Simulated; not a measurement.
Geometry optimisation, UKS revPBE/STO-3G.

Input:

```yaml
crystal:
  periodic: [false, false, false]
  atoms:
    - { symbol: Li, position_ang: [-1.189, -0.1966, -2.957] }
    - { symbol: C, position_ang: [0.394, -1.2315, 0.4265] }
    - { symbol: C, position_ang: [-0.1072, -0.0227, -0.2628] }
    - { symbol: C, position_ang: [-0.0376, 1.2682, 0.4641] }
    - { symbol: O, position_ang: [-0.57, -0.0821, -1.41] }
    - { symbol: H, position_ang: [0.2462, -2.127, -0.1751] }
    - { symbol: H, position_ang: [1.4545, -1.1076, 0.6479] }
    - { symbol: H, position_ang: [-0.105, -1.3431, 1.3888] }
    - { symbol: H, position_ang: [-1.0276, 1.7266, 0.4916] }
    - { symbol: H, position_ang: [0.3423, 1.1544, 1.4734] }
    - { symbol: H, position_ang: [0.5996, 1.9614, -0.0873] }
total_charge: 1
magnetization:
  spin_polarized: true
basis:
  gaussian: { orbitals: STO-3G }
hamiltonian:
  xc: revpbe
relax:
  f_tol: 0.02
  max_steps: 40
```

Command:

```bash
$ dft run input.yaml --threads 1 --pin off --max-ram 2048MiB --backend cpu --events-out ev --progress --plain --runs-dir out
```

Q: Where does it end, and by what steps?

A: The forces met the threshold. The force dipped under the threshold on the way, but the program's further checks kept it going. Limits of this set-up: minimal basis, the dipole of an ion depends on the origin. After 28 steps the energy has fallen by 0.384 eV; H11 moved furthest, 0.83 Å.

```tsv
step	energy less start (eV)	largest force component (eV/Å)	accepted
0	0.0000	4.797	yes
1	-0.3336	0.808	yes
2	-0.3560	0.153	yes
3	-0.3560	0.163	no
4	-0.3573	0.041	yes
5	-0.3582	0.021	yes
6	-0.3585	0.014	yes
7	-0.3593	0.128	yes
8	-0.3604	0.117	yes
9	-0.3533	0.545	no
10	-0.3640	0.116	yes
11	-0.3673	0.179	yes
12	-0.3661	0.318	no
13	-0.3708	0.051	yes
14	-0.3743	0.021	yes
15	-0.3764	0.236	yes
16	-0.3794	0.185	yes
17	-0.3744	0.425	no
18	-0.3817	0.033	yes
19	-0.3824	0.004	yes
20	-0.3816	0.205	no
21	-0.3827	0.058	yes
22	-0.3820	0.147	no
23	-0.3831	0.012	yes
24	-0.3832	0.037	yes
25	-0.3833	0.035	yes
26	-0.3835	0.021	yes
27	-0.3835	0.020	yes
28	-0.3836	0.015	yes
```

```xyz
11
Properties=species:S:1:pos:R:3
Li -1.589 -0.278 -2.796
C 0.542 -1.257 0.375
C -0.146 -0.025 -0.259
C -0.066 1.341 0.463
O -0.783 -0.137 -1.381
H 0.433 -2.153 -0.269
H 1.621 -1.029 0.536
H 0.088 -1.449 1.374
H -0.626 2.121 -0.093
H -0.477 1.233 1.492
H 1.004 1.635 0.558
```

Whether the end is a true minimum wasn't checked by a vibrational analysis.

Run time: 73 s on 1 thread of Arm Neoverse V2, on a shared host, peak memory 0.15 GiB.
